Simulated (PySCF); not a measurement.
Intended: Cl₂Ge (SMILES [Cl][Ge][Cl]), singlet, at a GFN2-xTB geometry, PySCF with WB97X/6-31G*.

Input for PySCF:
```python
from pyscf import gto, scf, dft

mol = gto.M(
    atom='''
Ge    0.037087   -0.042298    0.716593
Cl    1.004719    1.322226   -0.652550
Cl   -1.074530   -1.242607   -0.696332
''',
    basis='6-31g*',
    charge=0,
    spin=0,
    verbose=3,
)

mf = dft.RKS(mol)
mf.xc = 'wb97x'
mf.omega = 0
mf.kernel()
```

The log (banner, timings and long lists left out):

```
converged SCF energy = -3100.95108449548
```

Question: Find the mistake and give the fix.

Answer: mf.omega = 0 was set on a range-separated functional. The run ends without an error, but with the wrong result: -3100.95108 Eh against -2997.20111 Eh for the correct input (-103.75 Eh). Mend: drop the line.
```diff
 mf.xc = 'wb97x'
-mf.omega = 0
 mf.kernel()
```
